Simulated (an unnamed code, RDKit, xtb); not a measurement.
Molecule: C4H5FO (charge 0, singlet). SMILES: O=C1CC(F)C1

Atoms: O1, C2, C3, C4, F5, C6, H7, H8, H9, H10, H11. Bonds: O1-C2, C2-C3, C2-C6, C3-C4, C3-H7, C3-H8, C4-F5, C4-C6, C4-H9, C6-H10, C6-H11.

Optimised bond lengths (Å) and angles (degrees) at several levels: MMFF94 with RDKit; UFF with RDKit; GFN1-xTB with xtb; GFN2-xTB with xtb; B3LYP-D3(BJ)/def2-TZVP with the unnamed code.

```
coordinate  MMFF94    UFF  GFN1-xTB  GFN2-xTB  B3LYP-D3(BJ)/def2-TZVP
----------  ------  -----  --------  --------  ----------------------
O1-C2        1.212  1.220     1.190     1.193                       ?
C2-C3        1.537  1.518     1.520     1.517                       ?
C3-C4        1.551  1.496     1.538     1.538                       ?
C3-H7        1.093  1.112     1.090     1.089                       ?
C3-H8        1.092  1.112     1.089     1.087                       ?
C4-F5        1.352  1.385     1.362     1.370                       ?
O1-C2-C3     134.1  137.2     133.7     133.9                       ?
C3-C2-C6      91.8   85.6      92.6      92.1                       ?
```

Q: Complete the blanks.

A: 
- O1-C2, B3LYP-D3(BJ)/def2-TZVP: 1.194
- C2-C3, B3LYP-D3(BJ)/def2-TZVP: 1.532
- C3-C4, B3LYP-D3(BJ)/def2-TZVP: 1.545
- C3-H7, B3LYP-D3(BJ)/def2-TZVP: 1.092
- C3-H8, B3LYP-D3(BJ)/def2-TZVP: 1.089
- C4-F5, B3LYP-D3(BJ)/def2-TZVP: 1.386
- O1-C2-C3, B3LYP-D3(BJ)/def2-TZVP: 133.9
- C3-C2-C6, B3LYP-D3(BJ)/def2-TZVP: 92.0
